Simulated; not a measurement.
Starting geometry of a relaxation: [SeOF]+, start shape: linear.

```xyz
3

Se     0.0000     0.0000     0.0323
O      0.0000     0.0000     1.7204
F      0.0000     0.0000    -1.7527
```
Charge +1, spin multiplicity 1.

### Question
Does this structure survive relaxation with PBE/def2-TZVP, restricted as run, and what comes out?

### Answer
After 5 energy evaluations the energy has fallen by 2.70 kcal/mol and the intended bonds are there, in a shape that is linear. The end point (C∞v): saddle of order 2, 344i, 344i cm⁻¹. The lowest imaginary mode moves mainly O2, F3. The symmetry of the start probably held the run here.
Pushed off the saddle, the structure relaxes by a further 46.2 kcal/mol and now the bonds are those of the previous point, in a shape that is bent, 107° (now against before: F–Se 1.71 against 1.82 Å; sorted bond angles differing by up to 73°). The end point (Cs): minimum.

Final geometry:
```xyz
3

Se     0.5561     0.0000     0.0698
O     -0.4506     0.0000     1.2904
F     -0.3782     0.0000    -1.3602
```

Bonds are judged by distance (1.2 times the sum of covalent radii, 1.32 for bridging hydrogen, 1.5 where pieces are held stiffly; atoms across a flat four-ring of two O, N, S or halogen bridges, and doubly bridged s-block atoms, are not joined).
